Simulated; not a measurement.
C₃H₈N, charge -1, singlet, at a GFN2-xTB geometry (a state made from the parent by changing its charge) (a gas-phase anion, which may not be bound at this level). Base run: the program with MP2/cc-pVDZ.

Here is a job for the program.
Input:
```yaml
crystal:
  periodic: [false, false, false]
  atoms:
    - {symbol: C, position_ang: [1.49656741, 0.65737839, 0.26214339]}
    - {symbol: C, position_ang: [0.61023870, -0.58556102, -0.14877803]}
    - {symbol: N, position_ang: [-0.64451027, -0.33232334, -0.69933552]}
    - {symbol: C, position_ang: [-1.56765804, 0.11016629, 0.25612511]}
    - {symbol: H, position_ang: [2.47787477, 0.33959741, 0.62663103]}
    - {symbol: H, position_ang: [1.62968732, 1.30947445, -0.59978361]}
    - {symbol: H, position_ang: [0.99771043, 1.22067626, 1.04843187]}
    - {symbol: H, position_ang: [1.20936784, -1.15145308, -0.88689697]}
    - {symbol: H, position_ang: [0.58127136, -1.22689797, 0.80281889]}
    - {symbol: H, position_ang: [-1.41794612, 1.16460312, 0.67191495]}
    - {symbol: H, position_ang: [-1.62321626, -0.53509755, 1.19684204]}
    - {symbol: H, position_ang: [-2.57806597, 0.11345894, -0.18155247]}
basis:
  gaussian:
    orbitals: cc-pVDZ
total_charge: -1
magnetization: {spin_polarized: false}
correlation: {method: mp2}
```

The base run was repeated with changes; each row names its change, and settings that it needs were set with it.

| change | ΔE vs base (mEh) | MP2 correlation (Eh) | basis functions | core-seconds (rough) |
|---|---|---|---|---|
| base | 0.000 | -0.62421 | 96 | 1 |
| reference functional = pbe0 | -17.389 | - | 96 | 2 |
| electrons = outside_noble_gas | 0.000 | -0.62421 | 96 | 2 |
| method = rpa | ? | - | 96 | 1 |
| method = bccd_t | ? | -0.62421 | 96 | 20 |
| accuracy = high | -0.005 | -0.62421 | 96 | 4 |
| electrons = all | -10.307 | -0.63451 | 96 | 1 |
| fitting = cc-pVTZ-JKFIT (mean field), cc-pVTZ-RIFIT (correlation) | 0.079 | -0.62416 | 96 | 1 |
| lower_state_search = off | 0.000 | -0.62421 | 96 | 1 |
| method = bccd | ? | -0.62421 | 96 | 10 |

Task: Fill in the missing entries.

Result: 
- method = rpa, ΔE vs base (mEh): -106.8
- method = bccd_t, ΔE vs base (mEh): -71.757
- method = bccd, ΔE vs base (mEh): -49.370

A gas-phase anion may not be bound at this level; its values then depend on the basis.
